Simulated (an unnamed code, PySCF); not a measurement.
Species: GeF2, net charge 0, triplet state. SMILES: [F][Ge][F]
Geometry: optimised at B3LYP-D3(BJ)/def2-TZVP (unnamed code).

Quantity: vertical ionisation energy (to the doublet state of charge +1; each state is the SCF solution reached for its spin), in eV. Correlated levels leave the core frozen; radicals and triplets are spin-unrestricted; no spin-orbit term is included. The frozen core is the preceding noble-gas configuration, with the filled d and f shells of earlier blocks. Non-relativistic. CBS marks a two-point X^-3 extrapolation of the correlation energy; Hartree-Fock from the larger set. The bracket is a focal-point correction in the basis named.

| level | program | vertical ionisation energy (eV) | minus last row |
|---|---|---|---|
| HF/aug-cc-pVDZ | unnamed code | 8.08 | 0.05 |
| HF/aug-cc-pVTZ | unnamed code | 8.06 | 0.03 |
| HF/aug-cc-pVQZ | unnamed code | 8.05 | 0.02 |
| SVWN5/def2-TZVPD | unnamed code | 7.87 | -0.16 |
| PBE/def2-TZVPD | unnamed code | 7.76 | -0.27 |
| r2SCAN/def2-TZVPD | unnamed code | 8.04 | 0.01 |
| PBE0/def2-TZVPD | unnamed code | 8.01 | -0.02 |
| BHLYP/def2-TZVPD | unnamed code | 8.05 | 0.02 |
| M06-2X/def2-TZVPD | PySCF | 8.06 | 0.03 |
| CAM-B3LYP/def2-TZVPD | unnamed code | 8.04 | 0.01 |
| wB97M-V/def2-TZVPD | unnamed code | 7.86 | -0.17 |
| wB97X-V/def2-TZVPD | unnamed code | 7.89 | -0.14 |
| B2PLYP/def2-TZVPD | unnamed code | 7.86 | -0.17 |
| MP2/aug-cc-pVDZ | unnamed code | 7.94 | -0.09 |
| RI-MP2/aug-cc-pVTZ | unnamed code | 7.98 | -0.05 |
| RI-MP2/aug-cc-pVQZ | unnamed code | 8.00 | -0.03 |
| SCS-MP2/aug-cc-pVDZ | unnamed code | 7.90 | -0.13 |
| SCS-MP2/aug-cc-pVTZ | unnamed code | 7.93 | -0.10 |
| CCSD/aug-cc-pVTZ | unnamed code | 8.05 | 0.02 |
| CCSD(T)/aug-cc-pVTZ | unnamed code | 8.00 | -0.03 |
| RI-MP2/CBS(aug-cc-pVTZ,aug-cc-pVQZ)+[CCSD(T)-MP2]/aug-cc-pVTZ | unnamed code | 8.03 | 0.00 |

For comparison, minus the highest occupied orbital energy (PySCF): 8.68 eV at HF/def2-TZVPD, 6.00 eV at MN15/def2-TZVPD, 6.51 eV at M06-2X/def2-TZVPD.
